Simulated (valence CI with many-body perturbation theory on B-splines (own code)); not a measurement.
Hyperfine factors and g values of Ts³⁶⁺

Computed by valence CI with perturbative core correlation (CI+MBPT): three valence electrons over a frozen Dirac-Fock core [Xe] 4f14 5d10, a basis of 7 s, 7 p, 7 d, 7 f, 4 g, 2 h functions for each j, with the one-electron correlation potential Σ1, the two-electron term Σ2, the three-electron term Σ3, Breit, model QED; selected CI, second order for the rest, scaled by the run's own slope (own B-spline code, finite nucleus).

The last digits are not significant, and no measured levels were compared; by estimate large intervals hold to a few tenths of a per cent, small ones and those within an open d or f shell to about a per cent. Excitations out of the core, of the other parity, are not computed and may begin above about 180 eV (a cautious bound); beyond it only levels of the ground parity were kept, without lifetimes. The start configuration was taken from a lighter ion of the sequence.

A/g_I is the dipole constant over the nuclear g factor μ/I (μ in nuclear magnetons, uniformly magnetised nucleus), B/Q the quadrupole constant per barn. Both hold the static response of the core; the bare values leave it out. Large factors of s and p1/2 electrons are usually good to 5 to 10 %; those of open d and f shells near neutrality can be off by tens of per cent, and small factors of p3/2, d and f electrons come from cancelling terms and can be off by a factor of two or in sign, in half-filled shells by more. B is blank for J = 1/2, where it vanishes, and for nearly pure S terms. Energies count from the lowest level.

Levels are named by their leading jj configuration (3d3/2^4 stands for four electrons in 3d with j = 3/2), which in mixed levels can hold well under half, so a name can repeat and another be missing. Letters in brackets count levels of one name in rising energy.

| Level | E (cm⁻¹) | g | A/g_I (MHz) | A/g_I bare | B/Q (MHz/b) | B/Q bare |
| --- | --- | --- | --- | --- | --- | --- |
| (5f5/2^3) J=9/2 | 0 | 0.818 | 8280 | 7920 | 950 | 803 |
| (5f5/2^3) J=3/2 | 29796 | 0.808 | 8220 | 7720 | -489 | -436 |
| (5f5/2^3) J=5/2 | 50104 | 0.808 | 8520 | 7960 | 650 | 520 |
| (5f5/2^2 5f7/2) J=11/2 [a] | 89697 | 0.980 | 5220 | 6050 | 3450 | 2370 |
| (5f5/2^2 5f7/2) J=9/2 [a] | 105880 | 0.995 | 4930 | 6150 | -3120 | -2430 |
| (5f5/2^2 5f7/2) J=5/2 [a] | 116460 | 0.999 | 4870 | 5690 | -6640 | -5020 |
| (5f5/2^2 5f7/2) J=3/2 [a] | 117180 | 1.257 | -64.7 | 3160 | -3740 | -3050 |
| (5f5/2^2 5f7/2) J=13/2 | 117970 | 1.001 | 4820 | 6040 | 11500 | 8250 |
| (5f5/2^2 5f7/2) J=7/2 [a] | 119140 | 0.986 | 5120 | 6210 | -7500 | -5590 |
| (5f5/2^2 5f7/2) J=7/2 [b] | 132220 | 1.071 | 3520 | 4840 | 3510 | 2240 |
| (5f5/2^2 5f7/2) J=15/2 | 132980 | 1.016 | 4480 | 5960 | 19700 | 14100 |
| (5f5/2^2 5f7/2) J=5/2 [b] | 140410 | 1.091 | 3160 | 5100 | 7420 | 5640 |
| (5f5/2^2 5f7/2) J=1/2 | 141130 | 0.225 | 19300 | 16600 |  |  |
| (5f5/2^2 5f7/2) J=3/2 [b] | 141270 | 1.049 | 4010 | 5810 | 2400 | 2010 |
| (5f5/2^2 5f7/2) J=11/2 [b] | 143870 | 1.037 | 4100 | 5490 | 7920 | 5270 |
| (5f5/2^2 5f7/2) J=9/2 [b] | 155100 | 1.066 | 3580 | 5170 | 8630 | 5980 |
| (5f5/2 5f7/2^2) J=13/2 [a] | 192520 | 1.054 | 3890 | 5000 | 7550 | 5340 |
| (5f5/2^2 5f7/2) J=7/2 [c] | 199780 | 1.221 | 614 | 3660 | 16900 | 12000 |
| (5f5/2 5f7/2^2) J=9/2 [a] | 208340 | 1.073 | 3480 | 5170 | -5080 | -3610 |
| (5f5/2 5f7/2^2) J=15/2 | 213520 | 1.078 | 3360 | 4940 | 14000 | 9840 |
| (5f5/2 5f7/2^2) J=7/2 [a] | 213890 | 1.074 | 3470 | 4840 | -6630 | -4840 |
| (5f5/2 5f7/2^2) J=11/2 [a] | 214070 | 1.099 | 2990 | 4460 | 1580 | 721 |
| (5f5/2 5f7/2^2) J=3/2 [a] | 217210 | 1.286 | -473 | 1900 | -1490 | -912 |
| (5f5/2 5f7/2^2) J=5/2 [a] | 227450 | 1.175 | 1690 | 3860 | -7890 | -5870 |
| (5f5/2 5f7/2^2) J=9/2 [b] | 227740 | 1.105 | 2950 | 4240 | 5180 | 3640 |
| (5f5/2^2 6s) J=7/2 | 229640 | 0.707 | -352000 | -335000 | 8860 | 6910 |
| (5f5/2 5f7/2^2) J=1/2 | 234770 | 0.430 | 16700 | 14100 |  |  |
| (5f5/2 5f7/2^2) J=11/2 [b] | 236440 | 1.085 | 3220 | 5060 | 2410 | 1650 |
| (5f5/2 5f7/2^2) J=13/2 [b] | 239530 | 1.052 | 3900 | 5350 | 9630 | 7240 |
| (5f5/2^2 6s) J=9/2 | 240660 | 0.982 | 356000 | 341000 | 9360 | 7330 |
| (5f5/2 5f7/2^2) J=3/2 [b] | 243710 | 1.003 | 4710 | 5750 | 6800 | 4750 |
| (5f5/2 5f7/2^2) J=17/2 | 244030 | 1.055 | 3810 | 5180 | 25800 | 18800 |
| (5f5/2 5f7/2^2) J=5/2 [b] | 249190 | 0.975 | 5350 | 6650 | -825 | -365 |
| (5f5/2^2 6s) J=3/2 | 249260 | 0.534 | -638000 | -610000 | -4010 | -3080 |
| (5f5/2^2 6s) J=5/2 | 257170 | 1.061 | 637000 | 609000 | -5890 | -4530 |
| (5f5/2 5f7/2^2) J=7/2 [b] | 257650 | 1.170 | 1800 | 2740 | 17800 | 13000 |
| (5f5/2 5f7/2^2) J=9/2 [c] | 268920 | 1.070 | 3530 | 5380 | 4290 | 3350 |
| (5f5/2 5f7/2^2) J=7/2 [c] | 279020 | 1.052 | 3740 | 5720 | 5070 | 3730 |
| (5f7/2^3) J=15/2 | 303210 | 1.102 | 2990 | 4210 | 11500 | 8280 |
| (5f5/2^2 6s) J=1/2 | 303860 | 2.190 | 3170000 | 3030000 |  |  |

The run behind this took 1.7 min of wall time on one thread of Intel Xeon at 2.3 GHz. The host was shared with other jobs.
